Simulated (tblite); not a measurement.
Compound: C5H10AlBrSi.
SMILES with atom numbers: `[CH2:1]=[CH:2][C:3]1([AlH:4][Br:5])[CH2:6][SiH2:7][CH2:8]1` (hydrogens: H9, H10 on C1; H11 on C2; H12 on Al4; H13, H14 on C6; H15, H16 on Si7; H17, H18 on C8)

Computed with GFN2-xTB (tblite), gas phase: L-BFGS steps from a force-field or distance-geometry start until the largest atomic force falls under 0.01 eV/Å.

Step 73: E = -617.1477 eV
```
atom  x, y, z in Å  |  force x, y, z in eV/Å
C1     -1.9471   -1.3019   -0.4999    0.003   0.014   0.008
C2     -1.5064   -0.1121   -0.1312    0.033   0.022   0.032
C3     -0.1194    0.4271   -0.3206    0.012   0.089   0.013
Al4    -0.2745    2.3928    0.0742   -0.066  -0.057  -0.004
Br5     1.4157    3.8846   -0.0085    0.018   0.012  -0.012
C6      0.5505   -0.0322   -1.6505   -0.026   0.041  -0.015
Si7     1.6890   -1.2527   -0.7336    0.026  -0.001   0.055
C8      0.8861   -0.2514    0.6826    0.016  -0.035  -0.007
H9     -1.3122   -2.0170   -0.9965   -0.007  -0.009  -0.014
H10    -2.9621   -1.6111   -0.3123    0.002  -0.021  -0.019
H11    -2.1940    0.5668    0.3828    0.018  -0.003   0.029
H12    -1.6252    2.9487    0.5551   -0.011   0.034   0.002
H13     1.1168    0.7805   -2.1158   -0.007   0.019   0.000
H14    -0.1689   -0.3831   -2.3864    0.016  -0.054  -0.044
H15     1.3534   -2.6739   -0.7938   -0.043  -0.020   0.000
H16     3.1249   -1.0485   -0.9149    0.034   0.000  -0.002
H17     0.3912   -0.7850    1.4939    0.015   0.023  -0.017
H18     1.5739    0.4745    1.1342   -0.035  -0.052  -0.006
```

Step 74: E = -617.1488 eV
```
atom  x, y, z in Å  |  force x, y, z in eV/Å
C1     -1.9444   -1.3020   -0.5078   -0.007   0.021  -0.002
C2     -1.5061   -0.1144   -0.1279    0.027   0.005   0.019
C3     -0.1206    0.4280   -0.3171    0.015   0.043   0.031
Al4    -0.2753    2.3933    0.0730   -0.060  -0.037  -0.002
Br5     1.4057    3.8933   -0.0542    0.010   0.003  -0.010
C6      0.5523   -0.0285   -1.6459   -0.021   0.037  -0.009
Si7     1.6843   -1.2569   -0.7296    0.020   0.002   0.047
C8      0.8838   -0.2529    0.6865    0.032  -0.034  -0.006
H9     -1.3103   -2.0121   -1.0141   -0.010   0.018   0.000
H10    -2.9592   -1.6161   -0.3252    0.005  -0.011  -0.006
H11    -2.1908    0.5605    0.3958    0.016  -0.029   0.018
H12    -1.6180    2.9444    0.5799   -0.013   0.036   0.002
H13     1.1248    0.7856   -2.1009    0.000   0.018  -0.012
H14    -0.1645   -0.3707   -2.3890    0.019  -0.053  -0.034
H15     1.3421   -2.6776   -0.7908   -0.036   0.002   0.001
H16     3.1213   -1.0563   -0.9116    0.022  -0.007   0.001
H17     0.3942   -0.7846    1.5023   -0.010   0.025  -0.036
H18     1.5721    0.4733    1.1356   -0.009  -0.040  -0.004
```

Step 75: E = -617.1496 eV
```
atom  x, y, z in Å  |  force x, y, z in eV/Å
C1     -1.9413   -1.3008   -0.5117   -0.014   0.015  -0.011
C2     -1.5048   -0.1147   -0.1249    0.013  -0.008   0.009
C3     -0.1204    0.4297   -0.3146    0.012  -0.021   0.030
Al4    -0.2772    2.3936    0.0714   -0.048  -0.012   0.002
Br5     1.3989    3.8975   -0.0775    0.009   0.001  -0.009
C6      0.5523   -0.0264   -1.6438    0.002   0.012   0.007
Si7     1.6817   -1.2598   -0.7266    0.009   0.007   0.010
C8      0.8825   -0.2552    0.6886    0.029  -0.013  -0.009
H9     -1.3066   -2.0065   -1.0242   -0.011   0.033   0.005
H10    -2.9551   -1.6210   -0.3332    0.009   0.005   0.008
H11    -2.1865    0.5578    0.4058    0.002  -0.042   0.015
H12    -1.6145    2.9456    0.5904   -0.018   0.033   0.002
H13     1.1274    0.7882   -2.0939    0.009   0.020  -0.022
H14    -0.1619   -0.3662   -2.3911    0.021  -0.042  -0.014
H15     1.3329   -2.6805   -0.7885   -0.022   0.031   0.001
H16     3.1194   -1.0596   -0.9112    0.006  -0.016   0.007
H17     0.3958   -0.7865    1.5060   -0.035   0.019  -0.040
H18     1.5689    0.4709    1.1377    0.029  -0.022   0.006
```

**Question.** Estimate the geometry and energy of step 76. (The exact step hangs on the optimiser's Hessian estimate; all steps are aligned on step 75, rigid shifts and turns removed.)

**Answer.** E = -617.1501 eV, largest force 0.056 eV/Å
```
atom  x, y, z in Å  |  force x, y, z in eV/Å
C1     -1.9400   -1.2996   -0.5142   -0.010   0.011  -0.012
C2     -1.5037   -0.1145   -0.1237    0.003  -0.015   0.009
C3     -0.1199    0.4304   -0.3134    0.009  -0.039   0.019
Al4    -0.2792    2.3938    0.0711   -0.026   0.015   0.004
Br5     1.3964    3.8997   -0.0892   -0.012  -0.015  -0.007
C6      0.5525   -0.0254   -1.6430    0.016  -0.003   0.008
Si7     1.6805   -1.2610   -0.7249    0.008   0.009  -0.015
C8      0.8822   -0.2564    0.6895    0.020   0.003  -0.007
H9     -1.3045   -2.0028   -1.0291   -0.011   0.032   0.002
H10    -2.9530   -1.6227   -0.3367    0.005   0.011   0.013
H11    -2.1842    0.5561    0.4105   -0.005  -0.040   0.015
H12    -1.6139    2.9459    0.5977   -0.015   0.029  -0.001
H13     1.1285    0.7894   -2.0921    0.007   0.014  -0.020
H14    -0.1602   -0.3658   -2.3922    0.025  -0.029   0.004
H15     1.3287   -2.6815   -0.7866   -0.018   0.039   0.001
H16     3.1183   -1.0617   -0.9108    0.003  -0.019   0.009
H17     0.3954   -0.7871    1.5068   -0.043   0.013  -0.034
H18     1.5675    0.4697    1.1389    0.045  -0.015   0.012
```

The energy changes by -0.0005 eV. The first-order estimate −F·Δx gives -0.0006 eV and the mean of the old and new forces, exact on a quadratic surface, -0.0004 eV. The step makes an angle of 78° with the force vector and moves no atom by more than 0.012 Å.

What follows is the cost of the whole relaxation. The run took 4.3 s wall on Arm Neoverse N1, one thread, no GPU (shared host).
